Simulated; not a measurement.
`C[O][Ge]([F])([F])[F]` at its PBE0-D4/def2-TZVP geometry, where that method's forces vanish. Total charge 0; spin multiplicity 1.

```xyz
9

C    -1.3179   -0.2361   -0.4987
O    -0.5607    0.1355    0.6502
Ge    1.1579    0.2424    0.5669
F     1.8872   -1.2419    0.1508
F     1.7468    0.7203    2.0836
F     1.6866    1.3718   -0.5965
H    -2.3655   -0.2239   -0.1991
H    -1.0587   -1.2421   -0.8393
H    -1.1757    0.4739   -1.3178
```

Question: What forces (eV/Å) does r2SCAN-D4/def2-TZVPP give on these atoms? (Best estimate.)

Answer: the program gave:
```
C1  -0.159 -0.088 -0.278
O2   0.031  0.089  0.312
Ge3  0.024 -0.004 -0.023
F4   0.038 -0.077 -0.022
F5   0.012  0.018  0.061
F6   0.028  0.059 -0.060
H7   0.023  0.001 -0.001
H8   0.002  0.008  0.003
H9   0.002 -0.005  0.007
```

Wall time of a run on this molecule: PBE0-D4/def2-TZVP relaxation, 2.1 min. It ran on one NVIDIA H100 GPU, with 2 threads (processor not recorded). Shared GPU; development build.
